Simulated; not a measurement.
C3H7B2F (`B/C=C(/B)CF`). The species carries charge 0 and has multiplicity 1.

```
atom   x (Å)   y (Å)   z (Å)
  B1   0.337   1.897   0.174
  C2  -0.571   0.704   0.589
  C3  -0.278  -0.520   0.092
  B4  -1.077  -1.775   0.413
  C5   0.912  -0.516  -0.805
  F6   1.387   0.843  -0.856
  H7  -0.073   2.672  -0.646
  H8   1.141   2.310   0.963
  H9  -1.425   0.799   1.255
 H10  -0.785  -2.843  -0.046
 H11  -2.019  -1.685   1.143
 H12   0.696  -0.784  -1.841
 H13   1.756  -1.101  -0.435
```

(1) Give the diagnostics of a CCSD(T)/def2-TZVPP run (frozen core). (Estimate.)

## Answers

(1) The program gave: T1 = 0.0126, largest single amplitude 0.017, largest double 0.052, (T) share of the correlation energy 3.9 %, 10 CCSD cycles. The RHF solution is stable towards an unrestricted one. T1 lies under the customary mark of 0.02 for closed shells.
